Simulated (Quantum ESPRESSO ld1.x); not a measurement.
The numbers below are computed, except where a source is named.
Cf84+, configuration [Ne] 3s2 3p2. Level of theory: scalar-relativistic Kohn-Sham, revPBE, spin-unpolarised, spherical densities, point nucleus (ld1.x of Quantum ESPRESSO 7.5).

Normalised radial functions P(r) = r R(r), r in bohr:

| r | 1s | 4s |
|---|---|---|
| 0.001285 | 4.1957 | 0.5318 |
| 0.001621 | 4.7748 | 0.5975 |
| 0.002044 | 5.3876 | 0.6628 |
| 0.002577 | 6.0141 | 0.7226 |
| 0.00325 | 6.6231 | 0.7696 |
| 0.004099 | 7.1701 | 0.7937 |
| 0.00517 | 7.5969 | 0.7816 |
| 0.006467 | 7.8295 | 0.7203 |
| 0.008156 | 7.8122 | 0.5885 |
| 0.01029 | 7.4687 | 0.3727 |
| 0.01297 | 6.7659 | 0.0677 |
| 0.01636 | 5.7273 | -0.3108 |
| 0.02063 | 4.4514 | -0.7129 |
| 0.02602 | 3.1070 | -1.0433 |
| 0.03255 | 1.9316 | -1.1658 |
| 0.04105 | 0.9994 | -0.9496 |
| 0.05177 | 0.4179 | -0.3170 |
| 0.06529 | 0.1336 | 0.6074 |
| 0.08233 | 0.0305 | 1.4249 |
| 0.1038 | 0.0045 | 1.5635 |
| 0.1309 | 0.0004 | 0.6590 |
| 0.1638 | 0.0000 | -0.9044 |
| 0.2066 | 0.0000 | -2.2474 |
| 0.2605 | 0.0000 | -2.4192 |
| 0.3286 | 0.0000 | -1.5591 |
| 0.4144 | 0.0000 | -0.6061 |
| 0.5226 | 0.0000 | -0.1328 |
| 0.659 | 0.0000 | -0.0146 |

1s: eigenvalue -144269 eV, 0 radial nodes, <r> = 0.0124 bohr, 90 % of the charge inside 0.0231 bohr. 4s (empty): eigenvalue -7275.3 eV, 3 radial nodes at r = 0.0136, 0.0563, 0.145 bohr, <r> = 0.236 bohr, 90 % of the charge inside 0.334 bohr.

Run time: the calculation behind this took 0.69 s on one thread of Intel Xeon at 2.6 GHz. The host was shared with other jobs, which can slow a run.
